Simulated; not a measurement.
Question: Cf, 98 electrons, occupied as [Rn] 5f10 7s2. All-electron calculation, scalar-relativistic Kohn-Sham, BLYP, spin-polarised, spherical densities, finite nucleus; open shells are filled with parallel spins first (spin-orbit coupling, left out, can overturn this in heavy ions); Fermi nuclear charge, rms radius 5.84 fm (estimated from 0.836 A^(1/3) + 0.57 fm). Program: a radial shooting solver on a logarithmic mesh with Libxc functionals. Some entries of the table are withheld. Estimate them.

orbital,occ.,eigenvalue (hartree),r(max) (bohr),<r> (bohr)
1s down,1,-4979.402,0.007212,0.01240
1s up,1,-4979.401,0.007212,0.01240
2s up,1,-954.3634,0.04370,0.05199
2s down,1,-954.3628,0.04370,0.05199
2p up,3,-774.3087,0.03806,0.04935
2p down,3,-774.3081,0.03806,0.04935
3s up,1,-245.7547,0.1242,0.1343
3s down,1,-245.7360,0.1242,0.1343
3p up,3,-196.4924,0.1286,0.1400
3p down,3,-196.4726,0.1286,0.1400
3d up,5,-157.7561,0.1055,0.1278
3d down,5,-157.7405,0.1055,0.1278
4s up,1,-64.82705,0.2757,0.2889
4s down,1,-64.81500,0.2757,0.2890
4p up,3,-48.77241,0.2978,0.3140
4p down,3,-48.76241,0.2978,0.3140
4d up,5,-34.02818,0.3003,0.3247
4d down,5,-34.01702,0.3003,0.3247
4f up,7,-18.92873,0.2576,0.3157
4f down,7,-18.91088,0.2577,0.3156
5s up,1,-14.76724,0.5637,0.5897
5s down,1,-14.70993,0.5632,0.5889
5p up,3,-9.65890,0.6298,0.6674
5p down,3,-9.58555,0.6291,0.6664
5d up,5,-4.67420,0.7042,0.7736
5d down,5,-4.58868,0.7030,0.7726
6s up,1,-2.08627,1.185,1.300
6s down,1,-2.01165,1.188,1.308
6p up,3,-0.90317,1.440,1.653
6p down,3,-0.85139,1.451,1.675
5f up,7,(1),0.8713,1.189
7s up,1,-0.14549,3.238,(2)
7s down,1,-0.13948,3.300,(3)
5f down,3,(4),0.8715,1.235

Answer: 
(1) 5f up eigenvalue (hartree): -0.17593
(2) 7s up <r> (bohr): 3.902
(3) 7s down <r> (bohr): 3.977
(4) 5f down eigenvalue (hartree): -0.09653

Cost: the calculation behind this took 0.36 s (wall time) on one thread (processor not recorded).
